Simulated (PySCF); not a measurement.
PySCF was given this input:
```python
from pyscf import gto, scf, cc

mol = gto.Mole()
mol.atom = '''
    C    -0.013632   -0.006417    0.653353
    C     0.013632    0.006417   -0.653353
    H     0.209687    0.853950    1.296494
    H    -0.263229   -0.879152    1.269606
    H    -0.209794    0.879219   -1.279475
    H     0.263336   -0.854018   -1.286625
'''
mol.basis = 'sto-3g'
mol.charge = 1
mol.spin = 1
mol.verbose = 4
mol.build()

mf = scf.UHF(mol)
mf.kernel()

mycc = cc.CCSD(mf, frozen=2)
mycc.kernel()
et = mycc.ccsd_t()
print('E(CCSD(T)) = %.10f' % (mycc.e_tot + et))
```

Problem. What does this run give for the total energy, number of basis functions, SCF-reference <S^2>, coupled-cluster correlation energy (without the perturbative part), SCF-reference HOMO energy?

Solution. 
```json
{
 "total_energy": "-76.8949 Eh",
 "number_of_basis_functions": "14",
 "SCF-reference <S^2>": "0.760",
 "coupled-cluster correlation energy (without the perturbative part)": "-0.1177 Eh",
 "SCF-reference HOMO energy": "-19.73 eV"
}
```

These values belong to the state on which the SCF converged, which isn't shown to be the lowest.
